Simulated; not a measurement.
Computed with an electronic-structure code on PBE0-D4/def2-TZVP structures; ΔE is electronic, products minus reactants. CCSD(T)/CBS adds triple-zeta CCSD(T) − MP2 to the extrapolated MP2 energy (def2 sets, frozen cores). DFT in def2-TZVPP. For Br, Ga, Se outer-core shells are correlated without core-valence functions, which leaves a few kJ/mol of doubt a bond. Scalar relativity is left out up to krypton. One conformer a species, not always the lowest.

Consider the redistribution: `[GaH2][Br]` + `O=C([SeH])O[SiH3]` → `[SiH3][O][GaH][Br]` + `O=C[SeH]`.

```tsv
level	ΔE (kJ/mol)
PBE0-D4	-61.7
ωB97X-V	-62.7
B2PLYP	-75.2
PBE0	-61.7
MP2/def2-TZVPP	-78.8
CCSD/def2-TZVPP	-76.4
HF/def2-QZVPP	-73.1
MP2/CBS(def2)	-80.1
```

What does CCSD(T)/CBS give? (An estimate is asked.)

Computed: -76.9 kJ/mol. The listed levels differ from it by 15.2, 14.2, 1.7, 15.2, -1.9, 0.5, 3.8, -3.2 kJ/mol.

Largest T1 diagnostic among the species: 0.015.

In def2-TZVPP, CCSD(T) changes the Hartree–Fock value by −3.8 kJ/mol (the triples alone add +0.7 kJ/mol) and MP2 changes it by −6.9 kJ/mol.

CCSD(T)/CBS has its own doubt, a few kJ/mol and more with outer-core shells, so smaller differences from it don't rank the levels.

Wall-clock times of runs on species here (4 to 9 atoms): PBE0-D4/def2-TZVPP single point (4 runs), 1.2 to 5.5 s each; CCSD(T)/def2-TZVPP single point (4 runs), 9.5 s to 5.8 min each. They ran on 2 to 4 threads of Arm Neoverse N1 (where recorded). Some hosts were shared, and the program was a development build.
